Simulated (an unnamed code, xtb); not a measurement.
One start, two levels: TaF5 (intended: SMILES [F][Ta]([F])([F])([F])[F]), all coordinates scaled by 1.25.

```xyz
6

Ta     0.0021     0.0012    -0.0048
F      1.2095     1.8782    -0.2540
F     -1.2056    -1.8706     0.2591
F     -1.5821     1.1650     1.1362
F     -0.1495    -0.2175    -2.2607
F      1.7255    -0.9563     1.1242
```
Charge 0, spin multiplicity 1.

With GFN2-xTB (xtb) the first stationary point (minimum) lies 69.8 kcal/mol below the start; the intended bonds are there; point group D3h.

What does PBE0/def2-TZVP with def2 ECPs, restricted in the unnamed code give from the same start?

The same connectivity: the first stationary point (minimum) lies 191.5 kcal/mol below the start; the intended bonds are there; point group D3h.
Bond lengths (Å): Ta1–F2 1.876, Ta1–F3 1.876, Ta1–F4 1.846, Ta1–F5 1.846, Ta1–F6 1.846; angles (°): F2–Ta1–F3 180.0, F2–Ta1–F4 90.0, F2–Ta1–F5 90.0, F2–Ta1–F6 90.0, F3–Ta1–F4 90.0, F3–Ta1–F5 90.0, F3–Ta1–F6 90.0, F4–Ta1–F5 120.0, F4–Ta1–F6 120.0, F5–Ta1–F6 120.0. Spin–orbit coupling is left out, which matters for heavy atoms. Bonds are judged by distance (1.2 times the sum of covalent radii, 1.32 for bridging hydrogen, 1.5 where pieces are held stiffly; atoms across a flat four-ring of two O, N, S or halogen bridges, and doubly bridged s-block atoms, are not joined).
